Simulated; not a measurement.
The numbers below are computed, except where a source is named.
All-electron atom: W XXIV in [Kr] 4d10 4f4 5p1 (not the ground configuration). Level of theory: scalar-relativistic Kohn-Sham, RPBE, spin-polarised, spherical densities, point nucleus; open shells are filled with parallel spins first (spin-orbit coupling, left out, can overturn this in heavy ions) (a radial shooting solver on a logarithmic mesh with Libxc functionals).

Unscreened Slater integrals over Kohn-Sham orbitals (eV). They are taken over the spin-up orbitals.

| integral | value |
|---|---|
| F0(5p,5p) | 27.849 |
| F2(5p,5p) | 14.974 |
| F0(5p,4f) | 33.751 |
| F2(5p,4f) | 11.590 |
| G2(5p,4f) | 3.6258 |
| G4(5p,4f) | 3.4046 |
| F0(5p,4d) | 33.702 |
| F2(5p,4d) | 11.720 |
| G1(5p,4d) | 3.3304 |
| G3(5p,4d) | 3.4200 |
| F0(5p,4p) | 33.886 |
| F2(5p,4p) | 11.499 |
| G0(5p,4p) | 2.4717 |
| G2(5p,4p) | 3.2528 |
| F0(4f,4f) | 53.470 |
| F2(4f,4f) | 27.924 |
| F4(4f,4f) | 18.120 |
| F6(4f,4f) | 13.223 |
| F0(4f,4d) | 52.538 |
| F2(4f,4d) | 26.411 |
| F4(4f,4d) | 17.211 |
| G1(4f,4d) | 28.990 |
| G3(4f,4d) | 19.368 |
| G5(4f,4d) | 14.045 |
| F0(4f,4p) | 53.305 |
| F2(4f,4p) | 27.206 |
| G2(4f,4p) | 22.928 |
| G4(4f,4p) | 16.433 |
| F0(4d,4d) | 52.348 |
| F2(4d,4d) | 26.798 |
| F4(4d,4d) | 18.142 |
| F0(4d,4p) | 53.026 |
| F2(4d,4p) | 27.345 |
| G1(4d,4p) | 34.410 |
| G3(4d,4p) | 21.846 |
| F0(4p,4p) | 53.831 |
| F2(4p,4p) | 28.214 |

Derived for the open shells (J is the average intra-shell exchange parameter used in DFT+U). 4f: F4/F2 = 0.649, F6/F2 = 0.474, J = (286 F2 + 195 F4 + 250 F6)/6435 = 2.304 eV. 5p: J = F2/5 = 2.995 eV.

Time and hardware: the calculation behind this needed 0.31 s of wall time on one thread (processor not recorded).
